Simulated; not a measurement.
Gas-phase reaction in SMILES: C[SiH](Cl)N[SiH3] -> C[Si@H](Cl)N[SiH2] + H atom (the H-Si bond at the site shown breaks; other sites are not compared here)
Geometries: B3LYP-D3(BJ)/def2-TZVP minima from the program, one conformer each, not searched for the lowest.

Quantity: bond dissociation energy (electronic energy difference), in kJ/mol. Valence correlation only, unless marked. Open shells are spin-unrestricted. No spin-orbit coupling. Non-relativistic. CBS(X,Y): correlation extrapolated as X^-3; Hartree-Fock from the larger set.

| level | program | bond dissociation energy (kJ/mol) |
|---|---|---|
| SVWN5/def2-TZVPD | unnamed code | 410.1 |
| BLYP-D3(BJ)/def2-TZVPD | unnamed code + dftd3 | 382.2 |
| BLYP/def2-TZVPD | unnamed code | 381.3 |
| revPBE/def2-TZVPD | unnamed code | 367.6 |

Question: Estimate the value at CCSD(T)/CBS(cc-pV(T+d)Z,cc-pV(Q+d)Z) as computed with an electronic-structure code.

Answer: 404.4 kJ/mol
